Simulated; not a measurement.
**Which isomer of CH7AlSiTe gives these data?**

These gas-phase data were calculated for one isomer of CH7AlSiTe at B3LYP-D3(BJ)/def2-SVP (harmonic, unscaled wavenumbers; equilibrium rotational constants with average atomic masses):

- rotational constants: 2.475, 1.609, 0.9926 GHz
- all wavenumbers above 1500 cm⁻¹: 3116, 3100, 3018, 2237, 2227, 2218, 1933
- dipole moment: 1.39 D (PBE0/def2-TZVPD)

Candidates:

(1) `[CH3][AlH][Te][SiH3]`, a singlet
(2) `C[SiH2][Te][AlH2]`, a singlet

Q: Assign the data to one candidate and say why.

A: Candidate (1). 3 modes lie between 2000 and 2380 cm⁻¹, one for each Si–H bond, while (2) has 2.

The same quantities for all candidates:

```
     rotational constants (GHz)               wavenumbers above 1500 cm⁻¹  dipole (D)  E above the lowest, B3LYP-D3(BJ)/def2-SVP (kcal/mol)
(1)        2.475, 1.609, 0.9926  3116, 3100, 3018, 2237, 2227, 2218, 1933        1.39                                                   0.0
(2)         2.631, 1.513, 1.062  3138, 3123, 3031, 2226, 2219, 1948, 1925        1.36                                                   0.1
```

Each candidate is one conformer. Atoms past krypton carry core potentials. Programs: an electronic-structure code.

Timing: 6 timed runs behind this (inputs of 11 atoms) took 10 s to 2.3 min of wall time each (median 93 s), on 2 threads of Arm Neoverse V2. Launch command: `dft run input.yaml --threads 2 --pin off --max-ram 4350MiB --events-out events.jsonl --progress --plain --runs-dir runs`. The hosts were shared, so the times are rough. The program was a development build.
